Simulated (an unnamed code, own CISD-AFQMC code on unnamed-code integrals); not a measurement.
C3H4O, SMILES `CC#CO` (charge 0, multiplicity 1).

Cartesian coordinates (Å):
SMILES: CC#CO
```xyz
8

C     -1.3937     0.1733     0.1135
C      0.0315    -0.0784    -0.0610
C      1.2045    -0.2799    -0.2029
O      2.4725    -0.5929    -0.3578
H     -1.5646     1.0586     0.7300
H     -1.8788    -0.6707     0.6090
H     -1.8954     0.3306    -0.8441
H      3.0110     0.2077    -0.4108
```
Charge 0, multiplicity 1.

Frozen-core correlation energies in cc-pVDZ at a geometry from B3LYP-D3(BJ)/def2-TZVP, on an HF energy of -190.72597 Ha (<S^2> = 0.00). Wave-function levels are from the unnamed code, the walk from an own CISD-AFQMC code on the unnamed code integrals (time step 0.005/Ha, trial state from CCSD amplitudes, largest double 0.05).

| level | correlation energy (mHa) |
|---|---|
| MP2 | -576.7 |
| CCSD | -605.7 |
| CCSD(T) | -626.1 |

Task: What correlation energy does phaseless AFQMC give, and where does it lie among these levels?

Result: -628.3 ± 0.4 mHa (one standard error). AFQMC minus each level: MP2 -51.5 mHa, CCSD -22.5 mHa, CCSD(T) -2.2 mHa.
